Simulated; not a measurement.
**Relative stability**

The two ends of one reaction step of C$_{2}$H$_{7}$ClSi, singlet (PBE0-D4/def2-TZVP).

A:

Si1  (-0.419, 0.428, -0.317)
Cl2  (-0.693, 0.302, -2.366)
C3  (1.374, 0.796, 0.012)
H4  (2.010, -0.008, -0.365)
H5  (-1.275, 1.550, 0.147)
C6  (-0.970, -1.174, 0.447)
H7  (1.676, 1.727, -0.471)
H8  (1.548, 0.896, 1.087)
H9  (-0.865, -1.131, 1.535)
H10  (-0.369, -2.008, 0.077)
H11  (-2.017, -1.377, 0.213)
(Å)

B:

```
11
angstrom
Si -0.3800 0.5737 0.5243
Cl 0.8611 0.0050 -3.0536
C 1.2708 0.8521 0.2061
H 0.9185 0.3805 -1.7906
H -1.3423 1.6978 0.4942
C -1.1311 -1.0980 0.7915
H 1.6597 1.8528 0.0538
H 2.0149 0.0638 0.2462
H -1.6838 -1.1333 1.7335
H -0.3550 -1.8644 0.8086
H -1.8327 -1.3300 -0.0141
```

Computed with an electronic-structure code (basis: def2-TZVPP); correlated methods freeze the cores. B3LYP uses VWN-RPA correlation.

(1) Which structure is lower at CCSD(T), and by how much? (To be estimated.)

T1 diagnostic: at most 0.012.

Answers

(1) The calculation gives: A, by 73.61 kcal/mol (electronic energy, against the other). By their contacts, A is C₂H₇ClSi (C[SiH](C)Cl) and B is a complex of C₂H₆Si (C=[SiH]C) + HCl.

All methods give the same order:

```tsv
method	E(B) − E(A) (kcal/mol)
SPW92	71.21
PBE-D4	69.34
BLYP-D4	66.62
r2SCAN-D4	74.21
B97M-V	74.60
PBE0-D4	74.67
B3LYP-D4	71.44
r2SCAN0-D4	77.46
BHLYP-D4	77.49
CAM-B3LYP-D4	74.72
wB97X-V	77.79
wB97M-V	75.66
B2PLYP	73.07
PBE-QIDH	78.03
RPA on PBE	71.78
HF	81.65
MP2	75.36
CCSD	75.38
CCSD(T)	73.61
```

For scale, one of the runs: CCSD(T)/def2-TZVPP, 244 basis functions (an equivalent command: `dft run in.yaml --threads 4`). Time: 99 s of wall clock on 4 CPU threads; the host was shared. Peak host memory: 4.6 GiB.
